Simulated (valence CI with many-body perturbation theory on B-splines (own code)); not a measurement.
Results of a calculation; reference values are marked as such.
## Sensitivity of CI+MBPT for I²⁺

Level of theory: configuration interaction combined with many-body perturbation theory (CI+MBPT): five valence electrons over a frozen Dirac-Fock core [Kr] 4d10, radial functions for each j: 6 s, 6 p, 5 d, 3 f, 1 g, with the one-electron correlation potential Σ1 (screened to all orders), the two-electron term Σ2, the three-electron term Σ3, Breit, model QED; selected single and double excitations, second order for the rest, scaled by the run's own slope (own B-spline code, finite nucleus).

No measured levels were compared; by estimate levels hold to about 250 cm⁻¹ or 0.2 % of their energy and the worst to 1 %, as in measured heavy ions of charge 2 to 7. Among the levels kept, up to 1700 cm⁻¹ of a level comes from second order outside the variational space, and about a tenth of that is noise between levels of different J, which matters for small intervals.

The reference run has the lowest level 5s2.5p3 4S°_3/2 and an ionisation energy of 29.4966 eV. Its largest variational space holds 10000 state functions.

Names give the largest LS component (configuration and term), which can be under half, so a name can repeat, a term be missing and a line seem to break the LS rules; names also repeat where a configuration has a term twice.

Changed runs:
A. logarithmic knot step 0.27 → 0.33
B. size limit of the variational space 10000 → 3000; second order for the rest on → off
C. factor on the speed of light 1 → 100; QED terms on → off
D. correlating orbitals by l 3 3 3 2 1 → 2 2 1 1 0; natural orbitals for correlation on → off (bad on purpose)

Excitation energies of the reference run in cm⁻¹, and shifts in cm⁻¹:

| Level | Reference | A | B | C | D |
| --- | --- | --- | --- | --- | --- |
| 5s2.5p3 2D°_3/2 | 11849 | -0.3 | +302 | +972 | +1609 |
| 5s2.5p3 2D°_5/2 | 15036 | -0.6 | +334 | -2216 | +1686 |
| 5s2.5p3 2P°_1/2 | 24479 | -0.6 | -498 | -2393 | +1991 |
| 5s2.5p3 2P°_3/2 | 29768 | -1.4 | +32 | -7680 | +1821 |
| 5s.5p4 4P_5/2 | 85228 | -8.6 | +1494 | -9554 | -108 |
| 5s.5p4 4P_3/2 | 90615 | -9.1 | +1401 | -14940 | -177 |
| 5s.5p4 4P_1/2 | 92557 | -9.2 | +458 | -16882 | -111 |
| 5s.5p4 2D_3/2 | 103354 | -8.7 | +2071 | -10290 | +1050 |
| 5s.5p4 2D_5/2 | 106478 | -9.3 | +2357 | -13419 | +1347 |
| 5s2.5p2.5d 4F_3/2 | 110159 | -8.2 | +1935 |  | +841 |
| 5s2.5p2.5d 2P_3/2 | 111334 | -8.8 | +2612 |  | +598 |
| 5s2.5p2.5d 4F_5/2 | 111845 | -8.2 | +2198 | -866 | +564 |
| Ionisation energy (eV) | 29.4966 | -0.0010 | -0.1342 | +0.8877 | -0.0532 |

A blank means that the level has no clear partner in that run.

Run times: 5 timed runs behind this needed 52 to 83 s of wall time each (median 75 s), on one thread of Arm Neoverse V2. The hosts were shared, so the times are rough.
